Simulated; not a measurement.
Values are calculated unless marked as measured or tabulated.
Rf3+, 101 electrons, occupied as [Rn] 5f13.5 6d0.5 7s0.5 7p0.5 (fractional occupations, a model configuration). Code: a radial shooting solver on a logarithmic mesh with Libxc functionals. Model: Dirac Kohn-Sham, LDA (Slater exchange, Perdew-Wang correlation), spin-unpolarised, spherical densities, finite nucleus; open shells fill j = l - 1/2 first; Fermi nuclear charge, rms radius 5.95 fm (estimated from 0.836 A^(1/3) + 0.57 fm).

Normalised radial functions P(r) = r R(r) (large component), r in bohr:

```
   r/bohr * 6p1/2, o 6d5/2 (the largest magnitude, 1.03, reaches the edge; | marks zero, & curves that meet)
 0.001724                             o*
 0.002374                             o*
 0.003269                             o *
 0.004466                             o *
 0.006151                             o  *
  0.00847                             o   *
  0.01166                             o    *
  0.01606                             o     *
  0.02195                             |o   *
  0.03022                             | o *
  0.04162                             *  o
  0.05731                        *    |   o
   0.0783                     *       |   o
   0.1078                         *   |  o
   0.1485                           o |    *
   0.2045                       o     |          *
   0.2816                         o   |*
   0.3847                *            |  o
   0.5298                  *          |        o
   0.7296                             |    o     *
    1.005                      o      |                          *
    1.373            o                |                        *
     1.89         o                   |            *
    2.603              o              |   *
    3.585                     o       |*
    4.937                           o *
    6.745                             &
    9.289                             &
```

6p1/2: eigenvalue -80.563 eV, 4 radial nodes at r = 0.0418, 0.126, 0.289, 0.634 bohr, <r> = 1.24 bohr, 90 % of the charge inside 1.78 bohr. 6d5/2 (empty): eigenvalue -27.793 eV, 3 radial nodes at r = 0.134, 0.346, 0.849 bohr, <r> = 2.12 bohr, 90 % of the charge inside 3.15 bohr.

Timing: the run behind this took 0.25 s of wall time on one thread (processor not recorded).
